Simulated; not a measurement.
Input (RI-MP2/def2-TZVPP):
A basis named .json is the Basis Set Exchange file of that set.

Input:
```yaml
crystal:
  periodic: [false, false, false]
  atoms:
    - {symbol: P, position_ang: [1.05371992, -0.04559710, 0.53336622]}
    - {symbol: P, position_ang: [-0.95159722, 0.07206098, -0.38132630]}
    - {symbol: H, position_ang: [1.62055299, 0.60298414, -0.59471627]}
    - {symbol: H, position_ang: [1.23148554, -1.35161609, 0.00682918]}
    - {symbol: H, position_ang: [-1.85932400, -0.71480818, 0.33747934]}
    - {symbol: H, position_ang: [-1.44211500, 1.38116975, -0.30757635]}
    - {symbol: H, position_ang: [-1.08243994, -0.31468783, -1.72261470]}
basis:
  gaussian:
    orbitals: def2-TZVPP
    fitting: {mean_field: def2-universal-jkfit, correlation: def2-TZVPP-RIFIT.json}
total_charge: 1
magnetization: {spin_polarized: false}
correlation: {method: mp2, electrons: outside_noble_gas}
```

End of the output:

```
integrals: 0.08 GiB planned
346 factors; integrals over basis functions are off by at most 1.1e0 eV
396 factors; integrals over basis functions are off by at most 7.0e-1 eV
mean field: 0.29 GiB planned
mean field evaluation 1: about -18615.4307 eV, gradient 1.6e1 eV
mean field evaluation 2: about -18616.5781 eV, gradient 5.4e0 eV
mean field evaluation 4: about -18616.7406 eV, gradient 3.8e-1 eV
mean field evaluation 8: about -18616.7418 eV, gradient 1.0e-6 eV
mean field -18616.74182187 eV, -684.1526430728 hartree, gradient 1.0e-6 eV, S^2 0.000000; 0 other end points of the search recorded, 0 dependent functions left out
10 core orbitals not correlated
reference -18616.74182187 eV, -684.1526430728 hartree; 7, 7 occupied and 137, 137 virtual orbitals, 396 factors
second order -8.42181926 eV of doubles, -0.00000000 eV of singles
Total energy: -18625.16364112 eV, -684.4621392219 hartree
```

It need not be the lowest isomer of its formula.
